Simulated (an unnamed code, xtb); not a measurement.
One start relaxed at several levels (xtb for GFN2-xTB, else the unnamed code in def2-TZVP; the unnamed code runs unrestricted): [Ge(OH)4]+, ligands placed rigidly round Ge2: square pyramidal cap.

```xyz
9

O     -0.0289     1.1297    -1.0210
Ge     0.2787     0.4575     0.5366
O     -1.4297     0.2495     0.4435
O      0.1362    -1.1670     1.0886
O      1.5345    -0.2873    -0.3730
H     -0.4603     0.5507    -1.6457
H     -1.9309     1.0524     0.3184
H      0.6158    -1.3738     1.8877
H      1.2849    -0.6115    -1.2352
```
Charge +1, spin multiplicity 2.

Bonds are judged by distance (1.2 times the sum of covalent radii, 1.32 for bridging hydrogen, 1.5 where pieces are held stiffly; atoms across a flat four-ring of two O, N, S or halogen bridges, and doubly bridged s-block atoms, are not joined).

The multiplicity alone is fixed; the levels may sit in different spatial states.

```tsv
level	first stationary point	lowering from it (kcal/mol)	final structure	point group	Ge–O bonds (Å)	O–H bonds (Å)	lowest mode (cm⁻¹)	rough cost (core-s, shared machine)
GFN2-xTB	minimum	0.0	same bonds, tetrahedral	S4	1.707 to 1.708	0.966	124	-
PBE	minimum	0.0	same bonds, four-coordinate with largest angles of 129° and 111°	C2	1.736 to 1.839	0.977 to 0.988	130	400
PBE0	minimum	0.0	…	…	…	…	64	800
```

Estimate the withheld PBE0 entries.


- PBE0, final structure: same bonds, four-coordinate with largest angles of 119° and 119°
- PBE0, point group: Cs
- PBE0, Ge–O bonds (Å): 1.697 to 1.825
- PBE0, O–H bonds (Å): 0.963 to 0.974

GFN2-xTB: This xTB method has no spin polarisation; the multiplicity only sets the occupations.
PBE: At the end point <S²> = 0.75.
PBE0: Another start of this set ends 5.82 kcal/mol lower at this level (four-coordinate with largest angles of 128° and 111°; that end against this one: sorted bond angles differing by up to 9°; H–O–Ge–O torsions 24/29/79° against 26/43/46°; C2).
PBE0: At the end point <S²> = 0.76.
